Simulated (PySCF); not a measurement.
Rh(C5H4Me)(CO)2, C₈H₇O₂Rh (singlet state).
Bonds: Rh1–C2, Rh1–C4, Rh1–C5, Rh1–C6, Rh1–C7, Rh1–C15, Rh1–C17, C2–C3, C2–C4, C2–C7, C4–C5, C5–C6, C6–C7, C15–O16, C17–O18. Hydrogens: H8, H9, H10 on C3; H11 on C4; H12 on C5; H13 on C6; H14 on C7.

Method: PySCF, PBE0-D3(BJ)/def2-SVP geometry optimisation, gas phase, def2 core potentials past Kr; density fitting, grid level 1; the optimiser is geomeTRIC in internal coordinates, started from a GFN2-xTB structure with every atom displaced at random (about 0.03 Å).

Step 0: E = -15489.3848 eV
```
atom  x, y, z in Å  |  force x, y, z in eV/Å
Rh1    -0.0095   -0.6633   -1.0740   -1.551   0.823  -0.881
C2      0.0575    0.7142    0.8017    4.742   2.900   0.093
C3      0.1644    2.1962    0.9963    4.863  -0.727   2.253
C4     -1.0307   -0.0056    0.8000   -8.918  -1.852   1.275
C5     -0.8236   -1.4349    0.8612    1.555   1.548   0.294
C6      0.5692   -1.5320    0.8805   -0.339   0.846   0.057
C7      1.1596   -0.2364    0.7294   -3.917  -0.528   0.068
H8      1.1745    2.5964    0.5319   -2.027  -0.625   0.681
H9      0.2898    2.4221    2.1514   -0.319  -0.421  -1.986
H10    -0.6399    2.7396    0.6602   -2.282   1.470  -1.134
H11    -2.1424    0.3911    1.0017    2.554  -0.538  -0.901
H12    -1.5140   -2.1937    1.1180   -0.915  -0.812  -0.115
H13     1.0628   -2.4171    1.0344    1.613  -2.376   0.228
H14     2.1301    0.0157    0.8654    3.472   0.706   0.070
C15     1.1670   -0.5594   -2.4421    0.694  -0.057  -0.039
O16     1.9243   -0.4491   -3.2924    0.311   0.002  -0.517
C17    -1.3840   -0.7296   -2.3734   -0.473  -0.777  -0.383
O18    -2.2115   -0.8374   -3.1725    0.937   0.419   0.937
```

Problem. Estimate the geometry and energy of step 1. (The exact step hangs on the optimiser's Hessian estimate; all steps are aligned on step 0, rigid shifts and turns removed.)

Solution. E = -15490.5956 eV, largest force 1.471 eV/Å
```
atom  x, y, z in Å  |  force x, y, z in eV/Å
Rh1    -0.0327   -0.6400   -1.0595   -0.403   0.725  -0.540
C2      0.0521    0.7259    0.8302    0.965   0.093  -0.079
C3      0.1971    2.1987    0.9929    0.279  -0.018   0.131
C4     -1.1414    0.0071    0.8168    0.123  -1.411   0.398
C5     -0.8081   -1.4106    0.8880   -0.130  -0.362   0.511
C6      0.5952   -1.5795    0.8967   -0.528   0.401   0.180
C7      1.1306   -0.2526    0.7598   -0.099   0.477   0.488
H8      1.1209    2.5634    0.5338    0.057   0.094  -0.249
H9      0.2962    2.4408    2.0635   -0.136   0.014   0.079
H10    -0.6581    2.7587    0.5944   -0.008  -0.023  -0.069
H11    -2.1563    0.3764    0.9266   -0.082   0.240  -0.243
H12    -1.5173   -2.2062    1.1044   -0.169  -0.070  -0.360
H13     1.1425   -2.5188    1.0073   -0.062   0.186  -0.083
H14     2.1852    0.0073    0.8612    0.019   0.006  -0.298
C15     1.2015   -0.5385   -2.4347    0.210   0.020   0.052
O16     1.9637   -0.4404   -3.2880   -0.118  -0.077   0.100
C17    -1.3960   -0.7105   -2.3175    0.196  -0.475   0.009
O18    -2.2316   -0.7643   -3.0981   -0.114   0.179  -0.027
```

The energy changes by -1.2107 eV. The first-order estimate −F·Δx gives -2.4604 eV and the mean of the old and new forces, exact on a quadratic surface, -1.2188 eV. The step makes an angle of 55° with the force vector and moves no atom by more than 0.132 Å.

What follows is the cost of the whole optimisation. Hardware: an Arm Neoverse V1 with one thread, shared host with 32 logical CPUs at a one-minute load of 9.2. Cost: 6.6 min of wall time, 1.2 GiB resident at most.
